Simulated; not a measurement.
Program: an electronic-structure code.

Input:

```yaml
crystal:
  periodic: [false, false, false]
  atoms:
    - { symbol: F, position_ang: [-1.819164, 1.007235, 0.107108] }
    - { symbol: Si, position_ang: [-0.217679, 0.74652, -0.01941] }
    - { symbol: C, position_ang: [0.184582, -1.103725, 0.016979] }
    - { symbol: S, position_ang: [1.769708, -1.522473, 0.047784] }
    - { symbol: H, position_ang: [0.261826, 1.29077, -1.329579] }
    - { symbol: H, position_ang: [0.478946, 1.398754, 1.132716] }
    - { symbol: H, position_ang: [-0.59692, -1.885082, -0.0012] }
basis:
  gaussian: { orbitals: "6-31G*" }
hamiltonian:
  xc: pbe
neb:
  order_check: false
  images: 7
  f_tol: 0.05
  max_iterations: 8
  max_displacement: 0.02
  optimiser: lbfgs
  final_atoms:
    - { symbol: F, position: [-1.7877578, 1.52795083, 0.20246711] }
    - { symbol: Si, position: [-0.26126637, 1.01070564, -0.00144874] }
    - { symbol: C, position: [-0.27522235, -0.83295402, -0.09888718] }
    - { symbol: S, position: [1.02479594, -1.77293032, 0.17317373] }
    - { symbol: H, position: [0.24231465, 1.43878336, -1.35099557] }
    - { symbol: H, position: [0.53551856, 1.6411967, 1.10608197] }
    - { symbol: H, position: [0.58291639, -3.08075318, -0.07599332] }
  initial_path: idpp
```

Command:

```bash
$ dft run input.yaml --threads 1 --pin off --max-ram 2048MiB --backend cpu --events-out ev --progress --plain --runs-dir out
```

What does the program answer?

The program refused the input.

```
Error: 7 input errors — fix all and re-run
  1. invalid value for `neb.final_atoms`: atom 0 takes position alone, and under basis.gaussian position_ang alone
  2. invalid value for `neb.final_atoms`: atom 1 takes position alone, and under basis.gaussian position_ang alone
  3. invalid value for `neb.final_atoms`: atom 2 takes position alone, and under basis.gaussian position_ang alone
  4. invalid value for `neb.final_atoms`: atom 3 takes position alone, and under basis.gaussian position_ang alone
  5. invalid value for `neb.final_atoms`: atom 4 takes position alone, and under basis.gaussian position_ang alone
  6. invalid value for `neb.final_atoms`: atom 5 takes position alone, and under basis.gaussian position_ang alone
  7. invalid value for `neb.final_atoms`: atom 6 takes position alone, and under basis.gaussian position_ang alone
```

Run time: the PBE/6-31G* path search behind this (7 atoms in its input) lasted 0.02 s of wall time on one thread of Arm Neoverse V2. The host was shared with other jobs. The program was a development build.
